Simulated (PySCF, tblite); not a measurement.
Compound: C3H4F2GeO2.
Cartesian coordinates in Å at the GFN2-xTB level; atoms count from 1:
```
atom  x, y, z in Å
O1    -0.6040   -1.3490   -0.3159
C2    -1.2664   -0.5209    0.2732
O3    -2.4558   -0.7972    0.7934
C4    -0.8401    0.8644    0.4568
C5     0.3778    1.1633    0.0133
F6     0.8513    2.4096    0.1200
Ge7    1.6964   -0.1186   -0.7459
F8     2.1041   -1.1587    0.5881
H9    -2.6806   -1.7317    0.6536
H10   -1.5150    1.5579    0.9337
H11    1.3587   -0.9945   -1.9049
H12    2.9747    0.6747   -0.8915
```

Jobs on this species (12 atoms, 88 electrons) with PySCF (density fitting) and tblite. Hardware of each: one thread of an Arm Neoverse N1 (shared host). Times come from a shared host and carry two figures at best.

| level and settings | work | basis functions | SCF cycles | wall time |
| --- | --- | --- | --- | --- |
| GFN2-xTB | Hessian by finite differences | – | – | – |
| PBE0/pcSseg-1 | shieldings, charges and field gradients | 180 | ? | ? |
| GFN2-xTB | L-BFGS relaxation | – | – | – |

**Question.** Fill in the missing figures.

**Answer.** 
- PBE0/pcSseg-1; shieldings, charges and field gradients: 49 s, 13 SCF cycles
